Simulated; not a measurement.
Species: Np XXVIII. Configuration: [Kr] 4d10 4f14 5s2 5p4.

Calculated with a radial shooting solver on a logarithmic mesh with Libxc functionals: non-relativistic Kohn-Sham, PBE, spin-polarised, spherical densities, point nucleus; open shells are filled with parallel spins first (spin-orbit coupling, left out, can overturn this in heavy ions); relativity is left out, which matters for an element this heavy.

Energy parts (hartree):
part                       energy
total                 -26039.7757
kinetic                26035.7131
electron-nucleus      -60014.9543
Hartree                 8354.4679
exchange-correlation    -415.0024

Orbitals (lengths in bohr, moments of r in powers of bohr; r(90%) holds 90 % of the orbital's charge):
orbital  occ.  eigenvalue (hartree)  <1/r>      <r>      <r^2>  r(90%)
1s up       1             -3801.959  92.44  0.01626  0.0003531  0.0289
1s down     1             -3801.937  92.44  0.01626  0.0003531  0.0289
2s up       1             -682.3593  21.93  0.06800   0.005415   0.104
2s down     1             -682.3485  21.93  0.06800   0.005415   0.104
2p up       3             -661.3265  21.98  0.05734   0.003975  0.0924
2p down     3             -661.3079  21.98  0.05734   0.003975  0.0924
3s up       1             -191.4780  8.654   0.1690    0.03252   0.246
3s down     1             -191.4650  8.654   0.1690    0.03252   0.246
3p up       3             -181.1804  8.619   0.1602    0.02964   0.238
3p down     3             -181.1641  8.619   0.1602    0.02964   0.238
3d up       5             -161.9781  8.572   0.1387    0.02238   0.213
3d down     5             -161.9622  8.572   0.1387    0.02238   0.213
4s up       1             -66.81116  3.956   0.3576     0.1436   0.508
4s down     1             -66.78411  3.957   0.3575     0.1435   0.507
4p up       3             -62.02558  3.884   0.3563     0.1436   0.511
4p down     3             -61.99637  3.885   0.3561     0.1434   0.511
4d up       5             -53.11275  3.743   0.3508     0.1409   0.516
4d down     5             -53.08208  3.745   0.3505     0.1407   0.515
4f up       7             -40.77606  3.527   0.3334     0.1286   0.510
4f down     7             -40.74527  3.530   0.3330     0.1283   0.509
5s up       1             -31.62210  2.021   0.6807     0.5148   0.945
5s down     1             -31.44853  2.022   0.6806     0.5148   0.946
5p up       3             -29.56673  1.961   0.6953     0.5387   0.970
5p down     1             -29.39355  1.962   0.6954     0.5391   0.971

The highest occupied level is 5p down at -799.84 eV. Summed over all electrons, <r^2> = 8.042 bohr^2, which gives a Langevin (diamagnetic) susceptibility term of -6.37 x 10^-6 cm^3/mol. For comparison, the ionisation energy in NIST's Atomic Spectra Database is 850 eV (theoretical). In exact Kohn-Sham theory the highest level is minus the ionisation energy; the functional's error, spin-orbit coupling or QED terms that a run lacks, the filling of open shells and the uncertainty of a tabulated value can all part the two. The spin density at the nucleus is -2.882 e/bohr^3 (1s -1.734, 2s 0.229, 3s 0.429, 4s -0.316, 5s -1.490). Spin moment in Bohr magnetons: 2. The electron density at the nucleus is 5.81e+05 e/bohr^3. Virial ratio -V/T = 2.00016. The density falls to 0.001 e/bohr^3 at r = 1.53 bohr.

Time and hardware: the calculation behind this needed 0.22 s (wall time) on one thread (processor not recorded).
